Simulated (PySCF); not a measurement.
## Spin–spin coupling constants

Geometry:
| atom | x (Å) | y (Å) | z (Å) |
| --- | --- | --- | --- |
| Cu1 | -0.191 | 0.190 | -2.782 |
| N2 | -0.057 | 0.057 | -0.876 |
| C3 | 0.771 | -0.833 | -0.308 |
| C4 | 0.895 | -0.961 | 1.069 |
| C5 | 0.133 | -0.137 | 1.893 |
| C6 | -0.726 | 0.787 | 1.303 |
| C7 | -0.792 | 0.852 | -0.083 |
| H8 | 1.351 | -1.462 | -0.988 |
| H9 | 1.583 | -1.701 | 1.484 |
| H10 | 0.208 | -0.213 | 2.980 |
| H11 | -1.344 | 1.455 | 1.905 |
| H12 | -1.453 | 1.562 | -0.585 |
| Br13 | -0.348 | 0.351 | -4.989 |

Method: PBE/pcJ-1 (pcSseg-1 on Br, pcSseg-1 on Cu) (spin–dipole term only in couplings to heteroatoms)//PBE0-D3(BJ)/def2-SVP, PySCF 2.14; isolated molecule, single conformer, non-relativistic. Couplings are averaged over pairs made equivalent by symmetry, fast rotation or ring inversion, so a value needn't be that of the named pair in this geometry, while other rotamers aren't included; one pair stands for each set, and the list holds those of at least 1.5 Hz over up to four bonds.

Isotopes: ¹³C, ¹H, ¹⁵N.

```csv
pair,bonds,J (Hz)
"N2, C3",1,-3.3
"C3, C4",1,?
"C3, H8",1,179.0
"C4, C5",1,52.2
"C4, H9",1,?
"C5, H10",1,159.1
"N2, C4",2,2.0
"N2, H8",2,-8.0
"C3, C7",2,?
"C3, H9",2,?
"C4, H8",2,7.2
"C4, H10",2,?
"N2, C5",3,-4.6
"N2, H9",3,-2.5
"C3, C6",3,?
"C3, H10",3,?
"C3, H12",3,10.0
"C4, H11",3,6.9
"C5, H8",3,6.5
"H8, H9",3,5.9
"H9, H10",3,8.0
"H8, H10",4,1.7
```

Q: Estimate the withheld couplings, with signs.

A: 
- ¹J(C3,C4) = 54.1 Hz (bond length 1.389 Å)
- ¹J(C4,H9) = 161.6 Hz (bond length 1.091 Å)
- ²J(C3,C7) = -3.2 Hz (angle at N2 119°)
- ²J(C3,H9) = 5.0 Hz (angle at C4 120°)
- ²J(C4,H10) = 1.7 Hz (angle at C5 121°)
- ³J(C3,C6) = 10.8 Hz
- ³J(C3,H10) = 6.7 Hz (dihedral angle 180°)

Relativistic effects of the heavier atoms present are left out.

Run time: the PySCF run behind this (13 atoms in its input) took 3.5 min (wall time) on one thread of Intel Xeon at 2.5 GHz, with a peak memory of 1.2 GiB. The host was shared with other jobs.
